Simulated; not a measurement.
Gd4+, configuration [Kr] 4d10 4f6 5s2 5p5 6p1 (not the ground configuration).

Calculated with a radial shooting solver on a logarithmic mesh with Libxc functionals: scalar-relativistic Kohn-Sham, LDA (Slater exchange, Perdew-Zunger correlation), spin-polarised, spherical densities, point nucleus; open shells are filled with parallel spins first (spin-orbit coupling, left out, can overturn this in heavy ions).

Energy parts (hartree):
| part | energy |
|---|---|
| total | -11259.2545 |
| kinetic | 12088.8270 |
| electron-nucleus | -27358.3027 |
| Hartree | 4249.5954 |
| exchange-correlation | -239.3743 |

Orbitals (lengths in bohr, moments of r in powers of bohr; r(90%) holds 90 % of the orbital's charge):
orbital	occ.	eigenvalue (hartree)	r(90%)	<r>
1s up	1	-1841.550	0.0396	0.02192
1s down	1	-1841.546	0.0396	0.02192
2s up	1	-305.7644	0.144	0.09334
2s down	1	-305.7583	0.144	0.09334
2p up	3	-272.4282	0.134	0.08240
2p down	3	-272.4223	0.134	0.08239
3s up	1	-69.37282	0.359	0.2448
3s down	1	-69.27686	0.359	0.2446
3p up	3	-59.04594	0.364	0.2433
3p down	3	-58.95047	0.364	0.2431
3d up	5	-45.37382	0.345	0.2214
3d down	5	-45.29856	0.344	0.2211
4s up	1	-15.61064	0.793	0.5522
4s down	1	-15.40425	0.793	0.5523
4p up	3	-12.19630	0.849	0.5839
4p down	3	-11.99224	0.849	0.5842
4d up	5	-7.46986	0.948	0.6321
4d down	5	-7.26913	0.950	0.6330
4f up	6	-2.31384	1.30	0.7851
4f down	0	-2.12390	1.34	0.8002
5s up	1	-3.63739	1.81	1.273
5s down	1	-3.50929	1.84	1.286
5p up	3	-2.72810	2.07	1.438
5p down	2	-2.61991	2.10	1.458
6p up	1	-1.06482	4.42	3.152
6p down	0	-1.00397	4.51	3.205

The highest occupied level is 6p up at -28.975 eV. The configuration is held as typed, so some empty levels lie below it. The density falls to 0.001 e/bohr^3 at r = 4.16 bohr.

Timing: the run behind this took 0.26 s on one thread (processor not recorded).
